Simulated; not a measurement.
The gradient vanishes at this geometry of [W(O)2F2]+.

```xyz
5

W     -0.3085     0.0691    -0.0985
O      1.4200    -0.4967    -0.5774
O      0.9186    -0.0274     1.3235
F     -0.5795     1.7874    -0.5938
F     -1.4508    -1.3324    -0.0539
```
Charge +1, spin multiplicity 4.

### Question
Minimum or saddle, according to PBE/def2-TZVP with def2 ECPs, unrestricted?

### Answer
Minimum. Vibrational wavenumbers (cm⁻¹): 96, 118, 175, 200, 409, 531, 753, 765, 780. At this level the state lies 90.2 kcal/mol above the end found at multiplicity 2. At this point <S²> = 3.77.  Spin–orbit coupling is left out, which matters for heavy atoms.
